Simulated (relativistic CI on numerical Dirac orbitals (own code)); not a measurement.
**Radial parameters of Am⁴³⁺**

Computed by Dirac-Coulomb-Breit CI, orbitals from a KLI potential per configuration, a model potential for QED, unscaled Slater integrals (own radial code, finite nucleus).

Slater integrals F^k, G^k are unscaled and averaged over j, outside the closed core [Ar] 3d10 4p6 4d10; ζ comes from projecting the Hamiltonian with its Breit term on Σ l·s of the shell.

- 4s2 4f6: F^2(4f,4f) = 358620, F^4(4f,4f) = 234740, F^6(4f,4f) = 171990, ζ(4f) = 38014 cm⁻¹; <r>(4f) = 0.2953, <r^2>(4f) = 0.0993 (bohr units).
- 4s2 4f5 5s: F^2(4f,4f) = 361080, F^4(4f,4f) = 236450, F^6(4f,4f) = 173280, ζ(4f) = 38615, G^3(4f,5s) = 47444 cm⁻¹; <r>(4f) = 0.2936, <r^2>(4f) = 0.09812, <r>(5s) = 0.5274, <r^2>(5s) = 0.3107 (bohr units).
- 4s2 4f5 5p: F^2(4f,4f) = 361260, F^4(4f,4f) = 236590, F^6(4f,4f) = 173380, ζ(4f) = 38677, F^2(4f,5p) = 145820, G^2(4f,5p) = 41453, G^4(4f,5p) = 40249, ζ(5p) = 623390 cm⁻¹; <r>(4f) = 0.2935, <r^2>(4f) = 0.09804, <r>(5p) = 0.56, <r^2>(5p) = 0.3518 (bohr units).

Averages of the first 5 configurations, taken without configuration mixing, which lowers the lowest level and can move excited configurations by several eV; other configurations of the list can lie among them:

```
Configuration  Parity  States  Average energy above the lowest level (eV)
      4s2 4f6    even    3003                                        71.0
   4s2 4f5 5s     odd    4004                                       441.5
   4s2 4f5 5p    even   12012                                       597.7
       4s 4f7     odd    6864                                      1244.8
   4s2 4f5 6s     odd    4004                                      1077.6
```

Run time: the run behind this took 2.5 s of wall time on one thread (processor not recorded).
